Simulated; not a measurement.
Species: the thorium ion Th5+. Configuration: [Hg] 6p5.

All-electron calculation, scalar-relativistic Kohn-Sham, r2SCAN, spin-unpolarised, spherical densities, finite nucleus; meta-GGA in the generalised Kohn-Sham scheme; Fermi nuclear charge, rms radius 5.7848 fm. Program: a radial shooting solver on a logarithmic mesh with Libxc functionals.

Energy parts (hartree):
| part | energy |
|---|---|
| total | -26432.0077 |
| kinetic | 30778.9674 |
| electron-nucleus | -66479.1125 |
| Hartree | 9720.4532 |
| exchange-correlation | -452.3158 |

Orbitals (lengths in bohr, moments of r in powers of bohr):
[
 {"orbital": "1s", "occ.": "2", "eigenvalue (hartree)": "-4045.543", "<r^2>": "0.0002786"},
 {"orbital": "2s", "occ.": "2", "eigenvalue (hartree)": "-752.9643", "<r^2>": "0.004173"},
 {"orbital": "2p", "occ.": "6", "eigenvalue (hartree)": "-630.6969", "<r^2>": "0.003690"},
 {"orbital": "3s", "occ.": "2", "eigenvalue (hartree)": "-190.5732", "<r^2>": "0.02669"},
 {"orbital": "3p", "occ.": "6", "eigenvalue (hartree)": "-156.3029", "<r^2>": "0.02841"},
 {"orbital": "3d", "occ.": "10", "eigenvalue (hartree)": "-125.4037", "<r^2>": "0.02365"},
 {"orbital": "4s", "occ.": "2", "eigenvalue (hartree)": "-49.54314", "<r^2>": "0.1240"},
 {"orbital": "4p", "occ.": "6", "eigenvalue (hartree)": "-38.29424", "<r^2>": "0.1439"},
 {"orbital": "4d", "occ.": "10", "eigenvalue (hartree)": "-26.54073", "<r^2>": "0.1579"},
 {"orbital": "4f", "occ.": "14", "eigenvalue (hartree)": "-13.97852", "<r^2>": "0.1610"},
 {"orbital": "5s", "occ.": "2", "eigenvalue (hartree)": "-12.30430", "<r^2>": "0.5455"},
 {"orbital": "5p", "occ.": "6", "eigenvalue (hartree)": "-8.87786", "<r^2>": "0.6904"},
 {"orbital": "5d", "occ.": "10", "eigenvalue (hartree)": "-5.13076", "<r^2>": "0.9717"},
 {"orbital": "6s", "occ.": "2", "eigenvalue (hartree)": "-3.38345", "<r^2>": "2.524"},
 {"orbital": "6p", "occ.": "5", "eigenvalue (hartree)": "-2.48162", "<r^2>": "3.464"}
]

The highest occupied level is 6p at -67.528 eV. The electron density at the nucleus is 5.726e+06 e/bohr^3 (large components only). The density falls to 0.001 e/bohr^3 at r = 3.35 bohr. For comparison, the ionisation energy in NIST's Atomic Spectra Database is 69 eV (theoretical). In exact Kohn-Sham theory the highest level is minus the ionisation energy, but local and semilocal functionals leave it too shallow, through self-interaction and a potential that decays too fast; potentials with the right tail come closer. Summed over all electrons, <r^2> = 42.75 bohr^2, which gives a Langevin (diamagnetic) susceptibility term of -33.9 x 10^-6 cm^3/mol.

Beside tabulated values, note that spin-unpolarised runs miss the spin-polarisation part of the exchange energy of open shells, and scalar-relativistic runs lack spin-orbit coupling.

Timing: the run behind this took 0.12 s of wall time on one thread (processor not recorded).
